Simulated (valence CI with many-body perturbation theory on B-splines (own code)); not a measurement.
**Forbidden lines of Fl¹⁰⁹⁺**

Calculated by relativistic CI+MBPT: three valence electrons over a frozen Dirac-Fock core [He], radial functions for each j: 11 s, 11 p, 10 d, 8 f, 5 g, 2 h, with the one-electron correlation potential Σ1, the two-electron term Σ2, the three-electron term Σ3, Breit, model QED; selected CI, second order for the rest, scaled by the run's own slope (own B-spline code, finite nucleus).

No measured spectrum was set against this ion. As an estimate, large intervals hold to a few tenths of a per cent, small ones and those within an open d or f shell to about a per cent. The start configuration was taken from a lighter ion of the sequence.

Lines 1 to 50 of 120 in falling wavelength, among levels below 51768 eV, chosen from the decays that carry over 1 % of a level's rate. Wavelengths and rates use the calculated energies. Electric multipoles are in the length gauge, E1 and E2 with the static RPA response of the core. Weak lines are less certain than strong ones. Lines between different terms over intervals too small for the method are left out, as are lines whose strength nearly cancels.

Levels are named by their leading jj configuration (3d3/2^4 stands for four electrons in 3d with j = 3/2), which in mixed levels can hold well under half, so a name can repeat and another be missing. Letters in brackets count levels of one name in rising energy.

```csv
λ vac (Å),Upper,Lower,Type,A (s⁻¹),Branch %
1.032,(2s 2p1/2 5g9/2) J=7/2,(2s 2p1/2 3d5/2) J=3/2,E2,1.60e+13,2.5
1.032,(2p1/2^2 5g9/2) J=9/2,(2p1/2^2 3d5/2) J=5/2,E2,1.92e+13,3.0
1.032,(2s 2p1/2 5g9/2) J=9/2 [b],(2s 2p1/2 3d5/2) J=5/2 [b],E2,1.56e+13,2.4
1.031,(2s 2p1/2 5g9/2) J=9/2 [a],(2s 2p1/2 3d5/2) J=5/2 [a],E2,1.78e+13,2.8
1.030,(2s^2 5g9/2) J=9/2,(2s^2 3d5/2) J=5/2,E2,1.92e+13,3.0
1.030,(2s 2p1/2 5g9/2) J=11/2,(2s 2p1/2 3d5/2) J=7/2,E2,1.92e+13,3.0
0.9944,(2s 2p1/2 2p3/2) J=3/2 [a],(2s 2p1/2^2) J=1/2,M1,8.62e+12,44.2
0.9919,(2s 2p1/2 2p3/2) J=5/2,(2s 2p1/2^2) J=1/2,E2,3.88e+11,77.6
0.9786,(2s^2 2p3/2) J=3/2,(2s^2 2p1/2) J=1/2,M1,7.36e+12,32.0
0.9786,(2s^2 2p3/2) J=3/2,(2s^2 2p1/2) J=1/2,E2,5.00e+11,2.2
0.9778,(2s 2p3/2^2) J=5/2,(2s 2p1/2 2p3/2) J=5/2,M1,7.06e+12,1.8
0.9777,(2s 2p3/2 3p3/2) J=7/2,(2s 2p1/2 3p3/2) J=5/2,M1,7.60e+12,3.0
0.9769,(2s 2p3/2 3d5/2) J=9/2,(2s 2p1/2 3d5/2) J=7/2,M1,7.61e+12,44.1
0.9766,(2p1/2^2 4f5/2) J=5/2,(2p1/2^2 3p1/2) J=1/2,E2,2.71e+13,1.2
0.9755,(2s^2 4f5/2) J=5/2,(2s^2 3p1/2) J=1/2,E2,2.58e+13,1.1
0.9754,(2s 2p3/2^2) J=5/2,(2s 2p1/2 2p3/2) J=3/2 [a],M1,5.51e+12,1.4
0.9748,(2s 2p1/2 5g7/2) J=5/2,(2s 2p1/2 3d3/2) J=1/2,E2,1.22e+13,1.8
0.9742,(2s 2p1/2 5g7/2) J=7/2 [b],(2s 2p1/2 3d3/2) J=3/2 [b],E2,1.32e+13,1.6
0.9740,(2p1/2^2 5g7/2) J=7/2,(2p1/2^2 3d3/2) J=3/2,E2,1.83e+13,2.8
0.9736,(2s 2p1/2 4f5/2) J=7/2,(2s 2p1/2 3p1/2) J=3/2,E2,2.72e+13,1.2
0.9732,(2s 2p1/2 5g7/2) J=7/2 [a],(2s 2p1/2 3d3/2) J=3/2 [a],E2,1.68e+13,2.4
0.9729,(2s^2 5g7/2) J=7/2,(2s^2 3d3/2) J=3/2,E2,1.80e+13,2.7
0.9727,(2s 2p1/2 5g7/2) J=9/2,(2s 2p1/2 3d3/2) J=5/2,E2,1.82e+13,2.7
0.9549,(2s 2p1/2 2p3/2) J=5/2,(2s^2 2p1/2) J=1/2,M2,1.07e+11,21.4
0.6139,(2s 2p1/2 3p1/2) J=1/2 [a],(2s 2p1/2 2p3/2) J=3/2 [a],E2,2.40e+13,1.5
0.6123,(2s^2 3p1/2) J=1/2,(2s^2 2p3/2) J=3/2,E2,3.05e+13,14.2
0.6123,(2s^2 3p1/2) J=1/2,(2s^2 2p3/2) J=3/2,M1,6.39e+12,3.0
0.5207,(2s 2p1/2 3p3/2) J=5/2,(2s 2p1/2 2p3/2) J=3/2 [b],E2,5.45e+12,2.3
0.5201,(2p1/2^2 3p3/2) J=3/2,(2p1/2^2 2p3/2) J=3/2,E2,2.08e+13,1.7
0.5172,(2s 2p1/2 3p3/2) J=5/2,(2s 2p1/2 2p3/2) J=5/2,E2,1.19e+13,4.9
0.5172,(2s 2p3/2 3p3/2) J=7/2,(2s 2p3/2^2) J=5/2,E2,1.53e+13,6.1
0.5172,(2s 2p1/2 3p3/2) J=3/2 [a],(2s 2p1/2 2p3/2) J=3/2 [a],E2,1.53e+13,2.8
0.5169,(2s 2p1/2 3p3/2) J=3/2 [b],(2s 2p1/2 2p3/2) J=5/2,E2,1.16e+13,1.1
0.5168,(2p1/2 2p3/2 3p3/2) J=1/2 [b],(2p1/2 2p3/2^2) J=5/2,E2,2.65e+13,1.1
0.5168,(2s 2p3/2 3p3/2) J=1/2 [b],(2s 2p3/2^2) J=3/2,E2,2.70e+13,1.6
0.5167,(2s^2 3p3/2) J=3/2,(2s^2 2p3/2) J=3/2,E2,2.14e+13,7.2
0.5156,(2s 2p3/2 3p3/2) J=1/2 [a],(2s 2p3/2^2) J=5/2,E2,2.49e+13,1.1
0.4997,(2s 2p3/2 3d5/2) J=9/2,(2s 2p3/2^2) J=5/2,M2,2.98e+12,17.3
0.3808,(2s 2p1/2 4p3/2) J=3/2 [a],(2s 2p1/2 2p3/2) J=3/2 [a],E2,5.95e+12,1.0
0.3808,(2s 2p1/2 4p3/2) J=5/2,(2s 2p1/2 2p3/2) J=5/2,E2,4.74e+12,1.5
0.3805,(2s^2 4p3/2) J=3/2,(2s^2 2p3/2) J=3/2,E2,8.38e+12,2.8
0.3784,(2p1/2^2 4f5/2) J=5/2,(2p1/2^2 2p3/2) J=3/2,E2,2.28e+13,1.0
0.3771,(2s 2p1/2 4f7/2) J=7/2 [a],(2s 2p1/2 2p3/2) J=3/2 [b],E2,2.48e+13,1.2
0.3768,(2s 2p1/2 4f7/2) J=5/2,(2s 2p1/2 2p3/2) J=1/2,E2,6.21e+13,2.9
0.3767,(2s 2p1/2 4f7/2) J=7/2 [b],(2s 2p1/2 2p3/2) J=3/2 [b],E2,5.27e+13,2.5
0.3767,(2p1/2^2 4f7/2) J=7/2,(2p1/2^2 2p3/2) J=3/2,E2,9.34e+13,4.4
0.3762,(2s^2 4f5/2) J=5/2,(2s^2 2p3/2) J=3/2,E2,2.33e+13,1.0
0.3750,(2s 2p1/2 4f7/2) J=7/2 [a],(2s 2p1/2 2p3/2) J=3/2 [a],E2,6.94e+13,3.3
0.3749,(2s 2p1/2 4f7/2) J=9/2,(2s 2p1/2 2p3/2) J=5/2,E2,9.47e+13,4.5
0.3749,(2s 2p1/2 4f7/2) J=7/2 [b],(2s 2p1/2 2p3/2) J=5/2,E2,2.16e+13,1.0
```

Timing: the calculation behind this took 2.1 min on one thread of Arm Neoverse V1. The host was shared, so the time is rough.
